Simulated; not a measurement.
Here is a job for the program.
Input:
```yaml
crystal:
  periodic: [false, false, false]
  atoms:
    - {symbol: Sb, position_ang: [-0.00000000, -0.00000000, -1.35280165]}
    - {symbol: Sb, position_ang: [0.00000000, 0.00000000, 1.35280165]}
basis:
  gaussian:
    orbitals: 3-21G.json
hamiltonian:
  xc: b3lyp
magnetization: {spin_polarized: true, initial_magnetization: 2}
```
The basis file holds 3-21G in the JSON format of the Basis Set Exchange.

Question: What does this run give for the <S^2>, total energy, number of basis functions?

Answer: 
| Property | Value |
|---|---|
| <S^2> | 2.001 |
| total energy | -12577.4651 Eh |
| number of basis functions | 66 |

This is the triplet, an excited state of Sb2 (the ground state is a singlet), and the energy is non-relativistic.

Question: Roughly what does it cost on one core?

Answer: about 16 core-seconds (a rough figure).
